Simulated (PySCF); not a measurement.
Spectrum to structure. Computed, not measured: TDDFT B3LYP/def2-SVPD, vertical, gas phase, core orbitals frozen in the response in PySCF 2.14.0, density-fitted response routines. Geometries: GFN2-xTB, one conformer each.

```json
{"state": "S1", "ν̃ (cm⁻¹)": "64060", "f": "0.0002", "main configurations (H = HOMO, L = LUMO)": "H→L (99%)"}
{"state": "S2", "ν̃ (cm⁻¹)": "68920", "f": "0.0053", "main configurations (H = HOMO, L = LUMO)": "H-1→L (96%)"}
{"state": "S3", "ν̃ (cm⁻¹)": "69170", "f": "0.0024", "main configurations (H = HOMO, L = LUMO)": "H→L+1 (98%)"}
{"state": "S4", "ν̃ (cm⁻¹)": "70270", "f": "0.025", "main configurations (H = HOMO, L = LUMO)": "H→L+2 (93%)"}
{"state": "S5", "ν̃ (cm⁻¹)": "70830", "f": "0.0082", "main configurations (H = HOMO, L = LUMO)": "H-2→L (94%)"}
{"state": "S6", "ν̃ (cm⁻¹)": "71450", "f": "0.032", "main configurations (H = HOMO, L = LUMO)": "H→L+3 (95%)"}
{"state": "S7", "ν̃ (cm⁻¹)": "73040", "f": "0.0002", "main configurations (H = HOMO, L = LUMO)": "H-3→L (86%)"}
{"state": "S8", "ν̃ (cm⁻¹)": "74300", "f": "0.012", "main configurations (H = HOMO, L = LUMO)": "H-1→L+1 (97%)"}
```

Question: Which structure fits?
A. `CCC/C(F)=C(\C)F`
B. `FC1(F)CCCCC1`
C. `O=CO[C@H]([SiH3])/C(F)=C/F`
D. `C#Cc1ccncc1`
E. `O=C(O)[C@@H]([SiH3])/C(F)=C\F`

Answer: B. Its S1, at 7.94 eV, is the highest among the candidates; the nearest of the others has S1 at 5.95 eV. S1 is HOMO→LUMO (99%). Löwdin shares by element: HOMO carbon 37% or more, fluorine 10% or more (atoms not listed hold the other 53%); LUMO carbon 28% or more, hydrogen 8% or more (atoms not listed hold the other 63%). At the same level the other candidates give, for their lowest levels:
- `O=C(O)[C@@H]([SiH3])/C(F)=C\F`: 5.45 eV (f 0.006); 6.16 eV (f 0.005); 6.28 eV (f 0.001); 6.47 eV (f 0.018); 6.59 eV (f 0.129); T1 4.23 eV; HOMO -7.20, LUMO -0.66 eV
- `CCC/C(F)=C(\C)F`: 5.95 eV (f 0.004); 6.50 eV (f 0.034); 6.79 eV (f 0.024); 7.03 eV (f 0.044); 7.18 eV (f 0.321); T1 4.40 eV; HOMO -6.68, LUMO 0.14 eV
- `C#Cc1ccncc1`: 4.35 eV (f 0.002); 5.04 eV (f 0.000); 5.11 eV (f 0.025); 5.16 eV (f 0.000); 5.28 eV (f 0.269); T1 3.71 eV; HOMO -7.32, LUMO -1.80 eV
- `O=CO[C@H]([SiH3])/C(F)=C/F`: 5.13 eV (f 0.002); 5.82 eV (f 0.003); 6.04 eV (f 0.013); 6.48 eV (f 0.002); 6.80 eV (f 0.242); T1 4.41 eV; HOMO -7.22, LUMO -1.20 eV
Triplets come from the Tamm–Dancoff approximation.

Time and hardware: 5 timed runs behind this (TDDFT B3LYP/def2-SVPD; inputs of 13 to 18 atoms) took 39 s to 1.7 min of wall time each (median 69 s), on one thread of Arm Neoverse N1 (where recorded). Some hosts were shared, so the times are rough.
